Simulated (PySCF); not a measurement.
Someone meant to run PySCF with B3LYP/def2-SVP on thioethanol (C$_{2}$H$_{6}$S), singlet, geometry from GFN2-xTB.

Here is a job for PySCF.
```python
from pyscf import gto, scf, dft

mol = gto.Mole()
mol.atom = '''
C     1.52061639    0.69110205   -0.00537013
Cc     0.01160357    0.83116525    0.00317706
S    -0.76180616   -0.83788851    0.00077464
H    -2.02039087   -0.40414507    0.00913826
H    -0.33041049    1.34965505    0.89884698
H    -0.33986788    1.35660473   -0.88474809
H     1.98452811    1.67524859   -0.00399531
H     1.85553895    0.14418625    0.87317856
H     1.84618103    0.15106283   -0.89165625
'''
mol.basis = 'def2-svp'
mol.charge = 0
mol.spin = 0
mol.verbose = 4
mol.build()

mf = dft.RKS(mol)
mf.xc = 'b3lyp'
mf.kernel()
```

Output, abridged:

```
Traceback (most recent call last):
  File "input.py", line 19, in <module>
  File "site-packages/pyscf/gto/mole.py", line 2558, in build
  File "site-packages/pyscf/gto/mole.py", line 394, in format_atom
  File "site-packages/pyscf/gto/mole.py", line 394, in <listcomp>
  File "site-packages/pyscf/gto/mole.py", line 373, in str2atm
  File "site-packages/pyscf/data/elements.py", line 1218, in _atom_symbol
RuntimeError: Unsupported atom symbol CC
```

Q: What went wrong, and how is it mended?

A: The element symbol of atom 2 was typed as Cc. The program stops before any SCF cycle: `RuntimeError: Unsupported atom symbol CC`. Mend: type C.
```diff
 mol.atom = '''
-C     1.52061639    0.69110205   -0.00537013
-Cc     0.01160357    0.83116525    0.00317706
-S    -0.76180616   -0.83788851    0.00077464
-H    -2.02039087   -0.40414507    0.00913826
-H    -0.33041049    1.34965505    0.89884698
-H    -0.33986788    1.35660473   -0.88474809
-H     1.98452811    1.67524859   -0.00399531
-H     1.85553895    0.14418625    0.87317856
-H     1.84618103    0.15106283   -0.89165625
+    C     1.520616    0.691102   -0.005370
+    C     0.011604    0.831165    0.003177
+    S    -0.761806   -0.837889    0.000775
+    H    -2.020391   -0.404145    0.009138
+    H    -0.330410    1.349655    0.898847
+    H    -0.339868    1.356605   -0.884748
+    H     1.984528    1.675249   -0.003995
+    H     1.855539    0.144186    0.873179
+    H     1.846181    0.151063   -0.891656
 '''
```
The mended run converges to -477.84702 Eh.
